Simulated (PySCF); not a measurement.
In(H)(F)2(OMe2) (C₂H₇F₂InO), SMILES COC.[InH]([F])[F] (of its parts, which are bonded in the computed structure), neutral, multiplicity 1.

The structure is a stationary point at PBE-D3(BJ)/def2-SVP. The def2 effective core potentials stand for the cores of In; spin–orbit coupling is left out.

All values below come from C-PCM-ωB97X/def2-SVP (PySCF).

The values are the electrostatic part of the solvation free energy, E(continuum) − E(gas) at the gas-phase geometry, in a cavity of scaled van der Waals radii (PySCF's table); cavitation and dispersion terms are not included. A continuum can't describe solvent molecules that bind to the metal. In vacuum the orbital gap is 12.77 eV. The dipole moment in vacuum is 4.18 D.

```
solvent              ε  ΔG(elec) (kcal/mol)  dipole (D)  gap (eV)
---------------  -----  -------------------  ----------  --------
water            78.36                -10.9        4.94     12.47
tetrahydrofuran   7.43                    ?           ?         ?
n-hexane          1.88                 -4.9        4.50     12.68
```

Task: What belongs in the gaps? (Estimate from the structure and the level; the computed values follow.)

Result: 
- tetrahydrofuran, ΔG(elec) (kcal/mol): -9.4
- tetrahydrofuran, dipole (D): 4.83
- tetrahydrofuran, gap (eV): 12.52
